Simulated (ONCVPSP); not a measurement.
# Building the ONCV potential for Po (PBE, scalar-relativistic).

- Element: polonium (Po)
- Generator: ONCVPSP 4.0.1
- Type: optimised norm-conserving Vanderbilt (ONCV)
- Functional: PBE
- Relativity: scalar-relativistic
- Frozen core: [Xe] 4f14 5d10
- Valence charge: 6
- Reference configuration: 6s2 6p3.75 (charge +0.25)
- Partial waves: 6s: rc 1.50 bohr, ncon 4, nbas 7, qcut 5 1/bohr, 2 projectors, debl 3.7 Ha; 6p: rc 2.15 bohr, ncon 4, nbas 6, qcut 4.4 1/bohr, 2 projectors, debl 1.8 Ha; d scattering state at 0.03 Ha: rc 1.70 bohr, ncon 5, nbas 9, qcut 5.8 1/bohr, 2 projectors, debl 3.8 Ha
- Local potential: polynomial inside 1.45 bohr (lpopt 5, dvloc0 6 Ha)
- Core correction: none

Problem. Does this generation succeed?

Solution. No. ONCVPSP 4.0.1 stopped with "test_data: must have ncon+3 <= nbas <= ncon+5, l= 1": the input breaks a rule of the program on the basis size: nbas must lie between ncon + 3 and ncon + 5.

Timing: the ONCVPSP run behind this lasted 0.01 s of wall time on one thread (processor not recorded).
